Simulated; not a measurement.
PBE against PBE0 for Al(Et)3, multiplicity 1. Each level is taken at its own relaxed geometries (where no basis is named, def2-SVP; DFT functionals carry a dispersion term only where D3 is named).

The structure compared is the lowest at PBE0 among those that both levels reach and that pass the checks made (modes over 15 cm⁻¹, clear bonding, no singlet with degenerate open orbitals and, where defined, T1 under 0.022 for singlets or 0.03 for open shells and <S²> within 0.1 of the pure value). Its geometry at PBE0:

```xyz
22

Al     0.1345     0.3877    -0.0698
C     -0.8601     0.6510    -1.7577
C     -1.9445    -0.3437    -2.1716
H     -0.0891     0.7183    -2.5520
H     -1.2766     1.6765    -1.7197
H     -2.7564    -0.4007    -1.4282
H     -1.5470    -1.3655    -2.2785
H     -2.4134    -0.0796    -3.1348
C      0.0910    -1.2452     1.0422
C     -0.6531    -2.4891     0.5579
H     -0.3064    -0.9256     2.0270
H      1.1472    -1.4943     1.2657
H     -0.2453    -2.8675    -0.3936
H     -1.7216    -2.2874     0.3812
H     -0.5991    -3.3211     1.2806
C      1.2546     1.8982     0.5401
C      2.1578     1.6744     1.7533
H      0.5671     2.7464     0.7320
H      1.8536     2.2429    -0.3252
H      2.8969     0.8762     1.5740
H      1.5827     1.3714     2.6438
H      2.7267     2.5775     2.0328
```
Charge 0, spin multiplicity 1.

```tsv
quantity	PBE	PBE0	PBE − PBE0
CC[C](C)([AlH2])CC (C1) above C[CH2][Al]([CH2]C)[CH2]C (C1) (kcal/mol)	15.4	15.1	+0.3
mean C–Al bond (Å)	1.989	1.977	+0.012
mean C–C bond (Å)	1.537	1.529	+0.009
mean C–H bond (Å)	1.113	1.105	+0.008
highest mode (cm⁻¹)	3045	3136	-91
harmonic zero-point energy (kcal/mol)	117.49	121.27	-3.78
```

Energy differences are electronic, without zero-point terms. The ab initio and DFT runs are restricted. PBE started from a stationary point reached with GFN2-xTB; PBE0 started from a stationary point reached with GFN2-xTB. Only some starts were tried; other isomers or loose complexes may lie lower. Modes are matched by rank, not by symmetry. 

PBE0 is itself an approximate functional, so these are differences between two approximations. Differences are taken before rounding.
The multiplicity was held at 1; other spin states were not compared, and one may lie lower.
Bonds are judged by distance (1.2 times the sum of covalent radii, 1.32 for bridging hydrogen, 1.5 where pieces are held stiffly; atoms across a flat four-ring of two O, N, S or halogen bridges, and doubly bridged s-block atoms, are not joined).
